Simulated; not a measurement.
## Abstraction of F: Si2H3F3 + C3H4F → Si2H3F2 + C3H4F2

Species: Si2H3F3 `F[SiH2][SiH](F)F`, singlet; C3H4F `[H]/[C]=C/CF`, doublet; Si2H3F2 `F[SiH][SiH2]F`, doublet; C3H4F2 `F/C=C\CF`, singlet. A radical takes F: the energy is the difference in strength between the Si–F bond broken and the C–F bond made.

Shapes, held fixed at every level: PBE0-D4/def2-TZVP. Flexible molecules stand in one conformer, not always the lowest. Programs: an electronic-structure code. Electronic energies: no zero-point or thermal term.

```tsv
level	kind	ΔE (kJ/mol)
HF/def2-TZVPP	Hartree–Fock	+160.2
PBE-D4/def2-TZVPP	GGA	+90.3
r2SCAN-D4/def2-TZVPP	meta-GGA	+116.5
B3LYP-D4/def2-TZVPP	global hybrid	+113.2
wB97M-V/def2-TZVPP	range-separated hybrid	+115.9
wB97X-V/def2-TZVPP	range-separated hybrid	+113.6
B2PLYP/def2-TZVPP	double hybrid	+119.7
```

B2PLYP/def2-TZVPP gives ΔE = +119.7 kJ/mol; the levels span +90.3 to +160.2. The median of the levels is +115.9. No measured value is set beside it here. Spin contamination: C3H4F (⟨S²⟩ up to 0.93). Open shells run unrestricted.

Time and hardware: 30 timed runs behind this (inputs of 7 to 9 atoms) took 0.8 s to 3.1 min of wall time each (median 6.8 s), on 2 to 4 threads of various AMD EPYC and Arm Neoverse processors (where recorded), plus one NVIDIA H100 GPU for one of the runs. Some hosts and some GPUs were shared, and the program was a development build.
